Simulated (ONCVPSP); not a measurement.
## Building the ONCV potential for zirconium (Zr) (BLYP, scalar-relativistic).

zirconium (Zr), optimised norm-conserving Vanderbilt (ONCV), made with ONCVPSP 4.0.1 (BLYP, scalar-relativistic). Core [Kr], reference 4d2 5s1.5 (charge +0.5). Waves: 5s: rc 2.50 bohr, ncon 4, nbas 7, qcut 3.2 1/bohr, 2 projectors, debl 3.8 Ha; p scattering state at 0.32 Ha: rc 3.15 bohr, ncon 3, nbas 6, qcut 2.4 1/bohr, 3 projectors, debl 1.8 Ha; 4d: rc 3.00 bohr, ncon 4, nbas 9, qcut 5.4 1/bohr, 3 projectors, debl 2.1 Ha. Local part: polynomial inside 2.15 bohr (lpopt 5, dvloc0 0 Ha). Core correction: polynomial model core, fcfact 0.25.

All-electron outer shells of the reference configuration (BLYP, scalar-relativistic, ld1.x):

```csv
shell,level (eV),outermost node (bohr),outermost maximum (bohr)
4p,-35.44,0.56,1.17
5s,-7.03,1.46,3.04
4d,-6.51,0.58,1.61
```

Task: Does the generator finish with these settings?

Result: No. ONCVPSP 4.0.1 stopped with "ERROR pspot: first pseudo wave function has node, program will stop": the optimised pseudo-wave of the first projector has a node, so the radial equation cannot be inverted for a potential. It happened in the s channel.

The ONCVPSP run behind this lasted 0.64 s of wall time on one thread (processor not recorded).
